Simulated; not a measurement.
Two structures of CH8FNSi, closed shell, reached by relaxing down either side of one saddle point (PBE0-D4/def2-TZVP). Energies are electronic, without zero-point energy. Program: an electronic-structure code. Basis: def2-TZVPP and def2-QZVPP. Cores are frozen in the correlated methods. Extrapolation: Hartree–Fock as exp(−7.88 √X), correlation as X^−2.97. First:

```tsv
atom	x (Å)	y (Å)	z (Å)
Si1	-1.2715	-0.5728	0.1836
F2	-0.4523	-1.6308	-0.7154
H3	-2.6955	-0.9961	0.1081
H4	-0.7974	-0.7178	1.5820
C5	-1.0361	1.1407	-0.4706
H6	1.8160	-1.0438	-0.2490
N7	2.0965	-0.2377	0.2974
H8	-1.6305	1.8488	0.1141
H9	0.0181	1.4125	-0.3890
H10	-1.3510	1.2139	-1.5141
H11	2.9117	0.1623	-0.1509
H12	2.3920	-0.5791	1.2038
```

Second:

```xyz
12
angstrom
Si -0.5892 -0.0769 0.1195
F 1.1628 -3.2022 0.3314
H -1.3836 -0.8568 -0.8615
H -0.9562 -0.4558 1.5064
C -0.8626 1.7498 -0.1405
H 1.1368 -2.2584 0.1768
N 1.0761 -0.5970 -0.0929
H -1.9171 1.9991 0.0075
H -0.2765 2.3438 0.5652
H -0.5865 2.0526 -1.1537
H 1.4544 -0.4837 -1.0253
H 1.7417 -0.2144 0.5672
```

(1) Which bonds change from the first to the second?

(2) Give the saddle point's structure and its height above each. (Judge from chemistry; the value comes from the calculation.)

The T1 diagnostic stays at or below 0.012.

Results:

(1) CH₅FSi ([CH3][SiH2][F]) + NH₃ → CH₇NSi ([CH3][SiH2][NH2]) + HF; bonds formed: Si1–N7, F2–H6; bonds broken: Si1–F2, H6–N7.

(2) By the calculation: 34.36 kcal/mol above the first and 19.54 kcal/mol above the second (CCSD(T) at an estimated basis limit (MP2 extrapolated from triple and quadruple zeta, plus CCSD(T) − MP2 in triple zeta)).
Si1  (-0.529, -0.401, 0.164)
F2  (0.148, -2.419, 0.382)
H3  (-1.320, -1.017, -0.922)
H4  (-0.865, -0.592, 1.590)
C5  (-0.788, 1.453, -0.104)
H6  (1.137, -1.656, 0.073)
N7  (1.307, -0.539, -0.144)
H8  (-1.845, 1.697, 0.047)
H9  (-0.214, 2.064, 0.600)
H10  (-0.528, 1.771, -1.119)
H11  (1.605, -0.313, -1.085)
H12  (1.893, -0.048, 0.520)
(Å)

The step is the kind of exchange with an N–H group that builds nitride films in atomic layer and chemical vapour deposition.

Labels in which every atom is bracketed show which atoms are joined, not bond orders.

For scale, one of the runs: CCSD(T)/def2-TZVPP, 247 basis functions, launched by `dft run in.yaml --threads 4 --pin off --events-out ev --progress --plain --max-ram 9574MiB`. Hardware: 4 CPU threads of an AMD EPYC, shared host. Wall time 3.7 min; peak host memory 5.2 GiB.
